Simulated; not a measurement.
Program: an electronic-structure code.

Input file:

```yaml
accuracy: low
crystal:
  lattice:
    - [6.398014, 0.0, 0.0]
    - [0.0, 6.398014, 0.0]
    - [0.0, 0.0, 6.398014]
  atoms:
    - { symbol: O, position: [0.93641083, 0.25803553, 0.39763456] }
    - { symbol: H, position: [0.78350484, 0.26478181, 0.43343333] }
    - { symbol: H, position: [0.94297158, 0.32921367, 0.26083671] }
    - { symbol: O, position: [0.36127869, 0.33960309, 0.13274383] }
    - { symbol: H, position: [0.47128735, 0.2976496, 0.03477223] }
    - { symbol: H, position: [0.25078148, 0.25455527, 0.0802993] }
    - { symbol: O, position: [0.35126767, 0.75336166, 0.0353801] }
    - { symbol: H, position: [0.47817179, 0.78122942, -0.04925865] }
    - { symbol: H, position: [0.36813479, 0.60452131, 0.07790152] }
    - { symbol: O, position: [0.07167656, 1.05483998, 0.99083891] }
    - { symbol: H, position: [-0.01938822, 1.08101702, 0.87492363] }
    - { symbol: H, position: [0.14128385, 0.92834373, 0.9758922] }
    - { symbol: O, position: [0.64266448, 0.00119575, 0.80441909] }
    - { symbol: H, position: [0.71034966, 0.12751463, 0.83391202] }
    - { symbol: H, position: [0.56644694, 0.02964155, 0.67505941] }
    - { symbol: O, position: [0.12034351, 0.51907033, 0.6150007] }
    - { symbol: H, position: [0.13468921, 0.66505159, 0.54908347] }
    - { symbol: H, position: [0.03639982, 0.42017632, 0.50924648] }
    - { symbol: O, position: [0.2089498, 0.85548109, 0.41654761] }
    - { symbol: H, position: [0.13078207, 0.98987487, 0.41290106] }
    - { symbol: H, position: [0.28951414, 0.84874464, 0.28360905] }
    - { symbol: O, position: [0.5224221, 0.32609906, 0.51679285] }
    - { symbol: H, position: [0.52887175, 0.41778571, 0.6410526] }
    - { symbol: H, position: [0.45606583, 0.40783104, 0.40892481] }
    - { symbol: Cl, position: [0.80528579, 0.45444589, 0.9274317] }
    - { symbol: H, position: [1.02281592, 0.51954161, 0.73940382] }
basis:
  ecutwfc: 500.0
kpoints:
  mp_grid: { grid: [1, 1, 1] }
hamiltonian:
  xc: r2scan
scf:
  occupations: { method: fermi_dirac, width: 0.02 }
  lower_state_search: "off"
  max_iter: 93
md:
  timestep: 0.5
  n_steps: 25
  ensemble: nvt_langevin
  initial_velocities: maxwell_boltzmann
  seed: 675747
  masses: [{ species: H, mass: 2.014 }]
```

Command:

```bash
$ dft run input.yaml --threads 1 --pin off --max-ram 3072MiB --backend cpu --events-out ev --progress --plain --runs-dir out
```

Does this input run?

The program refused the input.

```
Error: invalid value for `md.temperature`: is required — the nvt_* ensembles, npt_langevin and the maxwell_boltzmann velocity draw need a target temperature in K
```

Timing: the r2SCAN dynamics run behind this (26 atoms in its input) lasted 0.02 s of wall time on one thread of AMD EPYC 9R45 (Zen 5). The host was shared, and the program was a development build.
